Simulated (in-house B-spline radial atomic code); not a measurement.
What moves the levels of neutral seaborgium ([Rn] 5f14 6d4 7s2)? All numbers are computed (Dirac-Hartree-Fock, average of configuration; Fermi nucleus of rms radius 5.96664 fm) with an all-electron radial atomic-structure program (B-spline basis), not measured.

Baseline run (computed): total energy -40723.7080 hartree, 1s1/2 at -6103.879 hartree, 6d5/2 at -6.9925 eV with <r> = 2.385 bohr.

Scaling the speed of light c (a factor of 100 is close to the non-relativistic limit):

```csv
c/c0,ΔE (hartree),6d5/2 level (eV),6d5/2 <r> (bohr)
0.95,-817.76,-6.53333,2.436
0.98,-300.51,-6.8157,2.404
1.02,271.13,-7.16036,2.368
1.2,1880.5,-8.32579,2.266
100,4801.1,-11.2181,2.095
```

Changing the nucleus:

| nucleus | ΔE (eV) |
| --- | --- |
| Gaussian nucleus of rms radius 5.96664 fm | -24.3 |
| uniform spherical nucleus of rms radius 5.96664 fm | 4.6 |
| Gaussian nucleus of rms radius 0.01 fm | -2240 |
| Fermi nucleus of rms radius 5.8473 fm | -55.2 |
| Fermi nucleus of rms radius 6.086 fm | 55.5 |

A larger nucleus binds the electrons less, roughly as the density at the nucleus times the change of the nuclear <r²>. At equal rms radius the shape enters only through higher moments. A radius of 0.01 fm is nearly a point.

(1) The nuclear charge is raised by 0.1. What does the Hellmann-Feynman theorem predict for the energy, and what is found?

## Answers

(1) dE/dZ ≈ -Σ<1/r>, which is -1036.35 at the start and -1038.39 at the end; their mean times 0.1 is -103.74 hartree, and the two runs differ by -103.69 hartree. The gap comes from the finite nucleus, inside which the potential is weaker than 1/r.

Run times: 12 timed runs behind this needed 1.5 to 4.6 s of wall time each (median 2.3 s), on one thread (processor not recorded).
